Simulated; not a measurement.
Question: Ra I, 88 electrons, occupied as [Rn] 7s2. All-electron calculation, Dirac Kohn-Sham, PBEsol, spin-unpolarised, spherical densities, point nucleus. Program: a radial shooting solver on a logarithmic mesh with Libxc functionals. Some entries of the table are withheld. Estimate them.

| orbital | occ. | eigenvalue (hartree) | <r> (bohr) | <1/r> (bohr^-1) |
|---|---|---|---|---|
| 1s1/2 | 2 | (1) | 0.01455 | 113.8 |
| 2s1/2 | 2 | -701.5676 | 0.06043 | 28.48 |
| 2p1/2 | 2 | -675.4102 | 0.04921 | (2) |
| 2p3/2 | 4 | -562.4035 | 0.05891 | (3) |
| 3s1/2 | 2 | -173.9752 | 0.1572 | 10.40 |
| 3p1/2 | 2 | -162.1303 | 0.1480 | 10.30 |
| 3p3/2 | 4 | -136.4074 | 0.1656 | 8.521 |
| 3d3/2 | 4 | -117.3869 | 0.1432 | 8.425 |
| 3d5/2 | 6 | -112.0540 | 0.1484 | 8.051 |
| 4s1/2 | 2 | -42.65565 | 0.3437 | 4.444 |
| 4p1/2 | 2 | -37.40249 | (4) | 4.332 |
| 4p3/2 | 4 | -30.85045 | (5) | 3.718 |
| 4d3/2 | 4 | -22.40739 | 0.3780 | (6) |
| 4d5/2 | 6 | -21.19091 | 0.3890 | (7) |
| 4f5/2 | 6 | -10.13546 | 0.3851 | 3.112 |
| 4f7/2 | 8 | -9.83299 | 0.3907 | 3.062 |
| 5s1/2 | 2 | -8.86733 | 0.7321 | 1.930 |
| 5p1/2 | 2 | -6.91459 | 0.7680 | 1.814 |
| 5p3/2 | 4 | -5.47396 | 0.8496 | 1.590 |
| 5d3/2 | 4 | -2.64858 | 0.9795 | 1.352 |
| 5d5/2 | 6 | -2.44437 | 1.011 | 1.303 |
| 6s1/2 | 2 | -1.27881 | 1.677 | 0.7855 |
| 6p1/2 | 2 | -0.76306 | 1.915 | 0.6805 |
| 6p3/2 | 4 | -0.55530 | 2.177 | 0.5895 |
| 7s1/2 | 2 | -0.12151 | (8) | 0.2646 |

Answer: 
(1) 1s1/2 eigenvalue (hartree): -3821.528
(2) 2p1/2 <1/r> (bohr^-1): 28.39
(3) 2p3/2 <1/r> (bohr^-1): 21.64
(4) 4p1/2 <r> (bohr): 0.3430
(5) 4p3/2 <r> (bohr): 0.3787
(6) 4d3/2 <1/r> (bohr^-1): 3.533
(7) 4d5/2 <1/r> (bohr^-1): 3.401
(8) 7s1/2 <r> (bohr): 4.717

Cost: the calculation behind this took 0.25 s of wall time on one thread (processor not recorded).
